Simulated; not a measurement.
Species: Nd+. Configuration: [Xe] 4f4 6s1.

All-electron calculation, Dirac Kohn-Sham, Wu-Cohen GGA, spin-unpolarised, spherical densities, finite nucleus; open shells fill j = l - 1/2 first; Fermi nuclear charge, rms radius 4.9123 fm. Program: a radial shooting solver on a logarithmic mesh with Libxc functionals.

Energy parts (eV):
part                      energy
total                 -261998.67
kinetic                282513.01
electron-nucleus      -639830.58
Hartree                101361.89
exchange-correlation    -6042.99

Orbitals (lengths in bohr, moments of r in powers of bohr):
orbital  occ.  eigenvalue (eV)      <r^2>  small-component weight
1s1/2       2        -43358.30  0.0007602                4.95e-02
2s1/2       2        -7014.567    0.01198                1.08e-02
2p1/2       2        -6637.956   0.008750                1.09e-02
2p3/2       4        -6117.832    0.01000                1.02e-02
3s1/2       2        -1525.991    0.08100                3.35e-03
3p1/2       2        -1364.902    0.07599                3.30e-03
3p3/2       4        -1261.098    0.08336                3.10e-03
3d3/2       4        -979.9905    0.06761                2.98e-03
3d5/2       6        -957.5495    0.06969                2.93e-03
4s1/2       2        -307.8628     0.4166                1.04e-03
4p1/2       2        -247.0616     0.4430                9.74e-04
4p3/2       4        -224.5243     0.4839                9.08e-04
4d3/2       4        -124.5182     0.5719                7.55e-04
4d5/2       6        -120.5397     0.5885                7.37e-04
5s1/2       2         -46.3450      2.443                2.21e-04
5p1/2       2         -30.1400      3.142                1.73e-04
5p3/2       4         -27.1001      3.495                1.56e-04
6s1/2       1          -8.1291      18.04                3.14e-05
4f5/2       4          -7.7795      1.680                3.71e-04
5d3/2       0          -7.4153      9.491                6.08e-05
4f7/2       0          -7.3759      1.752                3.63e-04
5d5/2       0          -7.2030      9.905                5.82e-05
6p1/2       0          -5.3497      27.58                2.05e-05
6p3/2       0          -5.0576      30.03                1.91e-05

The highest occupied level is 4f5/2 at -7.780 eV. Summed over all electrons, <r^2> = 60.80 bohr^2, which gives a Langevin (diamagnetic) susceptibility term of -48.2 x 10^-6 cm^3/mol. For comparison, the ionisation energy in NIST's Atomic Spectra Database is 10.78 eV (semi-empirical). In exact Kohn-Sham theory the highest level is minus the ionisation energy, but local and semilocal functionals leave it too shallow, through self-interaction and a potential that decays too fast; potentials with the right tail come closer.

Beside tabulated values, note that spin-unpolarised runs miss the spin-polarisation part of the exchange energy of open shells.

Time and hardware: the calculation behind this took 0.18 s (wall time) on one thread (processor not recorded).
